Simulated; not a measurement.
Reactions of `C[O][Ge]([SH])([Cl])[Cl]`.

Computed with an electronic-structure code on PBE0-D4/def2-TZVP structures; ΔE is electronic, products minus reactants. CBS: MP2 limit from def2 TZ/QZ plus the TZ coupled-cluster correction, frozen cores. This one scheme is used for every species, atoms too. Open shells (•) are unrestricted, without spin–orbit coupling. Spin–orbit coupling would lower the free atoms: a little for C, Cl, O, S; clearly for Ge. Elements past krypton have def2 core potentials. Bonds to Ge, In, Zn are less sure, by a few kJ/mol each and by 10 to 20 or more in all where they break to atoms, as the def2 sets lack core-valence functions. Scalar relativity is left out up to krypton. Each species was taken in one conformer, which may not be the lowest.

Q: Order these by ΔE at CCSD(T)/CBS, lowest first. (Estimate.)
A. `C[O][Ge]([SH])([Cl])[Cl]` + H₂ → `C[O][GeH]([SH])[Cl]` + HCl
B. `C[O][Ge]([SH])([Cl])[Cl]` + H–F → `C[O][Ge]([F])([SH])[Cl]` + HCl
C. `C[O][Ge]([SH])([Cl])[Cl]` → Cl₂ + `C[O][Ge][SH]`
D. `C[O][Ge]([SH])([Cl])[Cl]` + `[SH][Zn][Cl]` → `[SH][Ge]([SH])([Cl])[Cl]` + `C[O][Zn][Cl]`
E. `C[O][Ge]([SH])([Cl])[Cl]` → C• + 2 Cl• + Ge• + 4 H• + O• + S•
F. `C[O][Ge]([SH])([Cl])[Cl]` + `[OH][InH][SH]` → `[SH][GeH]([Cl])[Cl]` + `C[O][In]([OH])[SH]`
G. `C[O][Ge]([SH])([Cl])[Cl]` + CH₄ → `[CH3][Ge]([SH])([Cl])[Cl]` + CH₃OH
H. `C[O][Ge]([SH])([Cl])[Cl]` + H₂S → `[SH][Ge]([SH])([Cl])[Cl]` + CH₃OH

A: H (-5.7 kJ/mol), B (+10.2 kJ/mol), F (+25.0 kJ/mol), G (+40.4 kJ/mol), A (+51.4 kJ/mol), D (+63.9 kJ/mol), C (+368.9 kJ/mol), E (+3385.1 kJ/mol).

Largest T1 diagnostic: 0.016, for `C[O][In]([OH])[SH]`.

Wall-clock times of runs on species here (2 to 10 atoms): PBE0-D4/def2-TZVP vibrational analysis (13 runs), 0.15 s to 2.7 min each on 2 to 4 threads, plus one NVIDIA H100 GPU for one of the runs; PBE0-D4/def2-TZVP relaxation (18 runs), 0.15 s to 2.2 min each on 2 to 4 threads, plus one NVIDIA H100 GPU for 5 of the runs. They ran on various AMD EPYC, Arm Neoverse and Intel Xeon processors (where recorded). Some hosts and some GPUs were shared, so the times are rough. The program was a development build.
